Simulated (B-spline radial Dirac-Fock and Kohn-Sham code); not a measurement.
# Core and valence levels of No⁹⁷⁺

System: the No⁹⁷⁺ ion in the configuration [He] 2s2 2p1; nuclear rms radius 5.8989 fm (A = 259).

The run's input, task.json:

```json
{"items": [{
  "Z": 102,
  "q": 97,
  "cfg": [[1, 0, 2], [2, 0, 2], [2, 1, 1]],
  "A": 259,
  "rrms": 5.8989,
  "do": ["binding"]
}]}
```

Run with: `python xray_run.py task.json out`

Method: Dirac-Fock energy differences between relaxed states, corrected for Breit and QED terms. Computed with a radial B-spline solver. The model has no electron correlation. Energies are counted from the vacuum level.

All terms are in eV, carry their sign (relaxation lowers the binding energy) and add up to the binding energy; ⟨r⟩ is the mean radius of the orbital in the initial state.

```tsv
subshell	−ε (Koopmans)	relaxation	Breit	self-energy	vacuum polarisation	binding energy	⟨r⟩ (bohr)
K	164645.5	-12.32	-545.76	-534.58	157.20	163710.0	0.012
L1	41705.8	-1.04	-67.36	-101.09	29.11	41565.4	0.046
L2,3	36673.7	-0.94	-58.34	-13.93	1.68	36602.2	0.048
```

For the deepest level, K (1s), the Breit terms make up -0.333 % of the binding energy, QED -0.231 % and orbital relaxation -0.008 %.

Going to the tabulated ground configuration of the next ion removes an electron from L2,3 (2p), computed at 36602.2 eV. NIST lists 41200 ± 400 eV as the ionisation energy of this species (theoretical), +4597.83 eV from the computed value. Where a p, d or f shell is open in either ion the computed value averages over both j values and all terms, while the table refers to the lowest levels; that difference holds spin-orbit splitting (largest in heavy or highly charged ions), term energies where several electrons share open shells, and correlation, and it can reach 10 % or more.
